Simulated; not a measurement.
Starting geometry of a relaxation: C3H7Si (intended: SMILES [CH]1CC[SiH2]1), every atom displaced at random, sigma 0.20 A.

```xyz
11

C      0.3264     0.7161    -0.2980
C     -0.4522     1.2006     0.4677
C     -0.5516    -0.6749     0.1012
Si     0.7386    -1.2191    -0.6489
H      1.2885     1.8875    -0.0569
H     -1.4007     1.2218    -0.0748
H     -0.4438     1.2401     1.2537
H     -1.2455    -0.9999     1.2601
H     -1.3344    -0.8051    -0.7637
H      1.8722    -1.4194     0.5797
H      1.2024    -1.1479    -1.8200
```
Charge 0, spin multiplicity 2.

Q: Does this structure survive relaxation with PBE0/def2-TZVP, unrestricted, and what comes out?

A: After 11 energy evaluations the energy has fallen by 344.0 kcal/mol and the intended bonds are there. Against the start: No longer counted as bonds: C1–C3 (1.69 → 2.36 Å). Newly counted as bonds: C1–H5 (1.53 → 1.08 Å), C2–C3 (1.91 → 1.56 Å), C3–H8 (1.39 → 1.09 Å). The end point (Cs): minimum.

Final geometry:
Distances (Å): C1–C2 1.505, C1–Si4 1.842, C1–H5 1.083, C2–C3 1.561, C2–H6 1.099, C2–H7 1.099, C3–Si4 1.896, C3–H8 1.090, C3–H9 1.090, Si4–H10 1.493, Si4–H11 1.493; angles (°): C2–C1–Si4 92.3, C2–C1–H5 125.2, Si4–C1–H5 142.5, C1–C2–C3 100.8, C1–C2–H6 112.7, C1–C2–H7 112.6, C3–C2–H6 112.7, C3–C2–H7 112.6, H6–C2–H7 105.6, C2–C3–Si4 88.6, C2–C3–H8 113.6, C2–C3–H9 113.5, Si4–C3–H8 116.2, Si4–C3–H9 115.9, H8–C3–H9 108.2, C1–Si4–C3 78.4, C1–Si4–H10 117.8, C1–Si4–H11 117.9, C3–Si4–H10 117.4, C3–Si4–H11 117.4, H10–Si4–H11 106.6.

At the end point <S²> = 0.76. Bonds are judged by distance (1.2 times the sum of covalent radii, 1.32 for bridging hydrogen, 1.5 where pieces are held stiffly; atoms across a flat four-ring of two O, N, S or halogen bridges, and doubly bridged s-block atoms, are not joined).

The first relaxation and Hessian took around 5 core-minutes (rough).
